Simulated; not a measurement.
Nudged elastic band run: CH7BO2

Input:

```yaml
crystal:
  periodic: [false, false, false]
  atoms:
    - { symbol: B, position_ang: [0.003352, -0.535941, 0.135464] }
    - { symbol: O, position_ang: [-0.853783, -1.050137, 1.04173] }
    - { symbol: H, position_ang: [-1.759163, -1.016284, 0.776909] }
    - { symbol: H, position_ang: [1.172144, -0.572641, 0.400181] }
    - { symbol: H, position_ang: [-0.390566, -0.139746, -0.928473] }
    - { symbol: O, position_ang: [-0.223729, 1.838571, 1.524117] }
    - { symbol: C, position_ang: [0.876286, 2.617707, 1.87698] }
    - { symbol: H, position_ang: [1.769767, 2.012453, 2.053587] }
    - { symbol: H, position_ang: [1.083318, 3.295877, 1.051408] }
    - { symbol: H, position_ang: [0.680737, 3.21926, 2.76957] }
    - { symbol: H, position_ang: [-0.418465, 1.21438, 2.206327] }
basis:
  gaussian: { orbitals: def2-SVP }
hamiltonian:
  xc: hf
neb:
  order_check: false
  images: 7
  f_tol: 0.05
  max_iterations: 60
  final_atoms:
    - { symbol: B, position_ang: [0.5136251, 0.55275938, 0.08278607] }
    - { symbol: O, position_ang: [-1.29255486, -0.56006731, 2.0173483] }
    - { symbol: H, position_ang: [-1.7670312, -1.16453565, 1.46633268] }
    - { symbol: H, position_ang: [1.51921895, -0.03849232, 0.37656977] }
    - { symbol: H, position_ang: [-0.23413762, 0.13782151, -0.76009952] }
    - { symbol: O, position_ang: [0.22757503, 1.74003761, 0.63251026] }
    - { symbol: C, position_ang: [1.00293782, 2.35198299, 1.62232631] }
    - { symbol: H, position_ang: [1.93884234, 1.81595877, 1.78471927] }
    - { symbol: H, position_ang: [1.22421873, 3.37550798, 1.32089003] }
    - { symbol: H, position_ang: [0.44621296, 2.37775922, 2.55953102] }
    - { symbol: H, position_ang: [-1.63900925, 0.29476683, 1.8048858] }
  initial_path:
    images:
      - { positions_ang: [[0.003352, -0.535941, 0.135464], [-0.853783, -1.050137, 1.04173], [-1.759163, -1.016284, 0.776909], [1.172144, -0.572641, 0.400181], [-0.390566, -0.139746, -0.928473], [-0.223729, 1.838571, 1.524117], [0.876286, 2.617707, 1.87698], [1.769767, 2.012453, 2.053587], [1.083318, 3.295877, 1.051408], [0.680737, 3.21926, 2.76957], [-0.418465, 1.21438, 2.206327]] }
      - { positions_ang: [[0.0400437, -0.42362125, 0.11787779], [-0.68773008, -0.77022813, 1.22753546], [-1.61107393, -0.79251599, 1.07123781], [1.1972628, -0.48107752, 0.22233642], [-0.47860067, -0.12294018, -0.8767062], [-0.10468126, 1.77077197, 1.26482282], [0.7914394, 2.47827007, 1.8547416], [1.48835546, 1.81136846, 2.16308001], [1.18296302, 3.1323465, 1.22995175], [0.43738505, 3.09336731, 2.60856149], [-0.31546549, 1.18775778, 2.02436106]] }
      - { positions_ang: [[0.07673541, -0.31130151, 0.10029158], [-0.52167717, -0.49031926, 1.41334092], [-1.46298486, -0.56874798, 1.36556662], [1.22238159, -0.38951405, 0.04449185], [-0.56663534, -0.10613437, -0.82493941], [0.01436648, 1.70297294, 1.00552863], [0.70659281, 2.33883314, 1.83250319], [1.20694392, 1.61028392, 2.27257302], [1.28260804, 2.968816, 1.40849551], [0.19403311, 2.96747462, 2.44755297], [-0.21246599, 1.16113555, 1.84239511]] }
      - { positions_ang: [[0.11342711, -0.19898176, 0.08270537], [-0.35562425, -0.21041039, 1.59914639], [-1.3148958, -0.34497997, 1.65989543], [1.24750039, -0.29795057, -0.13335273], [-0.65467001, -0.08932855, -0.77317261], [0.13341422, 1.6351739, 0.74623445], [0.62174621, 2.1993962, 1.81026479], [0.92553239, 1.40919938, 2.38206602], [1.38225306, 2.80528551, 1.58703926], [-0.04931884, 2.84158192, 2.28654446], [-0.10946648, 1.13451333, 1.66042917]] }
      - { positions_ang: [[0.15011882, -0.08666202, 0.06511916], [-0.18957134, 0.06949848, 1.78495185], [-1.16680673, -0.12121196, 1.95422424], [1.27261919, -0.20638709, -0.3111973], [-0.74270468, -0.07252274, -0.72140581], [0.25246196, 1.56737487, 0.48694026], [0.53689961, 2.05995927, 1.78802638], [0.64412085, 1.20811484, 2.49155903], [1.48189808, 2.64175501, 1.76558302], [-0.29267078, 2.71568923, 2.12553595], [-0.00646697, 1.10789111, 1.47846322]] }
      - { positions_ang: [[0.24099539, 0.07319333, 0.06953589], [-0.46531722, -0.08789297, 1.84305096], [-1.31686285, -0.38204289, 1.83225135], [1.33426913, -0.1644134, -0.13925553], [-0.61556292, -0.01993667, -0.73107924], [0.24624023, 1.61054056, 0.52333276], [0.65340916, 2.1329652, 1.74660136], [0.96780122, 1.36007582, 2.31484909], [1.41747824, 2.82519325, 1.65440977], [-0.10794985, 2.63120673, 2.23403472], [-0.41460254, 0.90461004, 1.56006887]] }
      - { positions_ang: [[0.33187196, 0.23304868, 0.07395261], [-0.7410631, -0.24528441, 1.90115007], [-1.46691897, -0.64287381, 1.71027846], [1.39591907, -0.12243971, 0.03268623], [-0.48842115, 0.03264939, -0.74075267], [0.24001849, 1.65370624, 0.55972526], [0.76991872, 2.20597113, 1.70517635], [1.29148159, 1.5120368, 2.13813915], [1.35305841, 3.00863149, 1.54323652], [0.07677109, 2.54672422, 2.34253348], [-0.82273811, 0.70132897, 1.64167451]] }
      - { positions_ang: [[0.42274853, 0.39290403, 0.07836934], [-1.01680898, -0.40267586, 1.95924919], [-1.61697508, -0.90370473, 1.58830557], [1.45756901, -0.08046602, 0.204628], [-0.36127939, 0.08523545, -0.75042609], [0.23379676, 1.69687192, 0.59611776], [0.88642827, 2.27897706, 1.66375133], [1.61516196, 1.66399778, 1.96142921], [1.28863857, 3.19206974, 1.43206328], [0.26149202, 2.46224172, 2.45103225], [-1.23087368, 0.4980479, 1.72328015]] }
      - { positions_ang: [[0.5136251, 0.55275938, 0.08278607], [-1.29255486, -0.56006731, 2.0173483], [-1.7670312, -1.16453565, 1.46633268], [1.51921895, -0.03849232, 0.37656977], [-0.23413762, 0.13782151, -0.76009952], [0.22757503, 1.74003761, 0.63251026], [1.00293782, 2.35198299, 1.62232631], [1.93884234, 1.81595877, 1.78471927], [1.22421873, 3.37550798, 1.32089003], [0.44621296, 2.37775922, 2.55953102], [-1.63900925, 0.29476683, 1.8048858]] }
```

Command:

```bash
$ dft run input.yaml --threads 1 --pin off --max-ram 2048MiB --backend cpu --events-out ev --progress --plain --runs-dir out
```

Output, in part (warnings, iteration lines, the closing report on the highest movable image, with atoms numbered from 0):

```
NEB end point (image 0): max|allowed force component| = 2.080e-2 eV/Å (the criterion of neb.relax_end_points is 1.000e-2)
NEB end point (image 8): max|allowed force component| = 1.567e-2 eV/Å (the criterion of neb.relax_end_points is 1.000e-2)
NEB iter   1: max|band force component| = 9.803e0 eV/Å  barrier→ = 7.7231 eV  barrier← = 7.6903 eV  Δτ_max = 0.2000 Å  (312 SCF iters)
NEB iter   2: max|band force component| = 3.531e0 eV/Å  barrier→ = 4.3554 eV  barrier← = 4.3225 eV  Δτ_max = 0.2000 Å  (228 SCF iters)
NEB iter   3: max|band force component| = 2.192e0 eV/Å  barrier→ = 3.0737 eV  barrier← = 3.0409 eV  Δτ_max = 0.1957 Å  (226 SCF iters)
NEB iter   4: max|band force component| = 1.824e0 eV/Å  barrier→ = 2.2724 eV  barrier← = 2.2395 eV  Δτ_max = 0.2000 Å  (221 SCF iters)
NEB iter   5: max|band force component| = 1.749e0 eV/Å  barrier→ = 1.6267 eV  barrier← = 1.5939 eV  Δτ_max = 0.1998 Å  (222 SCF iters)
NEB iter   6: max|band force component| = 1.263e0 eV/Å  barrier→ = 1.4191 eV  barrier← = 1.3862 eV  Δτ_max = 0.2000 Å  (221 SCF iters)
NEB iter   7: max|band force component| = 2.638e0 eV/Å  barrier→ = 1.7146 eV  barrier← = 1.6818 eV  Δτ_max = 0.1004 Å  (221 SCF iters)
NEB iter   8: max|band force component| = 2.274e0 eV/Å  barrier→ = 1.5575 eV  barrier← = 1.5247 eV  Δτ_max = 0.1003 Å  (226 SCF iters)
NEB iter   9: max|band force component| = 1.184e0 eV/Å  barrier→ = 1.3048 eV  barrier← = 1.2720 eV  Δτ_max = 0.1005 Å  (227 SCF iters)
NEB iter  10: max|band force component| = 1.177e0 eV/Å  barrier→ = 1.1338 eV  barrier← = 1.1009 eV  Δτ_max = 0.0503 Å  (229 SCF iters)
NEB iter  11: max|band force component| = 9.352e-1 eV/Å  barrier→ = 1.0669 eV  barrier← = 1.0341 eV  CI = image 4  Δτ_max = 0.1000 Å  (227 SCF iters)
NEB iter  12: max|band force component| = 6.238e-1 eV/Å  barrier→ = 1.2002 eV  barrier← = 1.1674 eV  CI = image 4  Δτ_max = 0.0851 Å  (230 SCF iters)
NEB iter  13: max|band force component| = 3.911e-1 eV/Å  barrier→ = 1.2006 eV  barrier← = 1.1678 eV  CI = image 4  Δτ_max = 0.0548 Å  (227 SCF iters)
NEB iter  14: max|band force component| = 2.437e-1 eV/Å  barrier→ = 1.1977 eV  barrier← = 1.1649 eV  CI = image 4  Δτ_max = 0.0423 Å  (231 SCF iters)
NEB iter  15: max|band force component| = 1.930e-1 eV/Å  barrier→ = 1.1890 eV  barrier← = 1.1561 eV  CI = image 4  Δτ_max = 0.1175 Å  (229 SCF iters)
NEB iter  16: max|band force component| = 1.801e-1 eV/Å  barrier→ = 1.1741 eV  barrier← = 1.1413 eV  CI = image 4  Δτ_max = 0.1361 Å  (225 SCF iters)
NEB iter  17: max|band force component| = 4.441e-1 eV/Å  barrier→ = 1.1712 eV  barrier← = 1.1384 eV  CI = image 4  Δτ_max = 0.0693 Å  (224 SCF iters)
NEB iter  18: max|band force component| = 3.138e-1 eV/Å  barrier→ = 1.1691 eV  barrier← = 1.1362 eV  CI = image 4  Δτ_max = 0.0704 Å  (226 SCF iters)
NEB iter  19: max|band force component| = 2.037e-1 eV/Å  barrier→ = 1.1681 eV  barrier← = 1.1353 eV  CI = image 4  Δτ_max = 0.0697 Å  (226 SCF iters)
NEB iter  20: max|band force component| = 1.880e-1 eV/Å  barrier→ = 1.1677 eV  barrier← = 1.1349 eV  CI = image 4  Δτ_max = 0.0668 Å  (230 SCF iters)
NEB iter  21: max|band force component| = 6.354e-2 eV/Å  barrier→ = 1.1675 eV  barrier← = 1.1346 eV  CI = image 4  Δτ_max = 0.0531 Å  (234 SCF iters)
NEB iter  22: max|band force component| = 2.317e-2 eV/Å  barrier→ = 1.1673 eV  barrier← = 1.1345 eV  CI = image 4  Δτ_max = 0.0000 Å  (624 SCF iters)
Total energy: -5882.24380930 eV, -216.1684728637 hartree
Atom 0 at     0.177725     0.179274     0.405704 Å, force    -0.001702    -0.001800    -0.000016 eV/Å
Atom 1 at    -0.747472    -0.550235     1.431783 Å, force     0.001736    -0.004338     0.011116 eV/Å
Atom 2 at    -1.546728    -0.897120     1.064409 Å, force     0.001193     0.003395    -0.007058 eV/Å
Atom 3 at     1.335419    -0.121608     0.558541 Å, force    -0.001453     0.001607    -0.000096 eV/Å
Atom 4 at    -0.277896     0.142151    -0.711279 Å, force     0.000626    -0.001596     0.001056 eV/Å
Atom 5 at    -0.173693     1.495918     1.145028 Å, force    -0.006206     0.001727    -0.009985 eV/Å
Atom 6 at     0.792575     2.333332     1.714276 Å, force     0.005961    -0.000093     0.007387 eV/Å
Atom 7 at     1.452814     1.781404     2.385747 Å, force     0.000445    -0.000599    -0.002603 eV/Å
Atom 8 at     1.393034     2.786304     0.926888 Å, force    -0.000691     0.001875    -0.001021 eV/Å
Atom 9 at     0.291369     3.123953     2.270376 Å, force    -0.000297    -0.000983     0.001610 eV/Å
Atom 10 at    -0.757250     0.610125     1.716328 Å, force     0.000389     0.000806    -0.000390 eV/Å
Dipole moment:    -0.237425     0.204516     0.296140 e Å
```

The forces met the threshold. A vibrational analysis at the climbing image gives one clearly imaginary mode, 1767i cm⁻¹: a first-order saddle point. The orbitals stay closed-shell, which can raise the energy where a bond breaks towards radicals; this wasn't checked here.

Final band (atoms are numbered from 1 in the order of the input):

```tsv
image	path coordinate (Å)	energy (kcal/mol)	B1–O2 (Å)	O6–H11 (Å)	B1–O6 (Å)
0	0.00	0.0	1.35	0.94	2.76
1	0.59	0.1	1.35	0.94	2.60
2	1.17	1.3	1.36	0.95	2.25
3	1.76	6.4	1.42	0.96	1.79
4	2.35	26.9	1.56	1.20	1.55
5	3.33	3.7	2.32	2.14	1.36
6	4.31	1.0	2.84	2.50	1.34
7	5.29	0.9	2.84	2.64	1.34
8	6.27	0.8	2.87	2.64	1.34
```

Run time: 2.9 min on 1 thread of Arm Neoverse V2, on a shared host, peak memory 0.15 GiB.
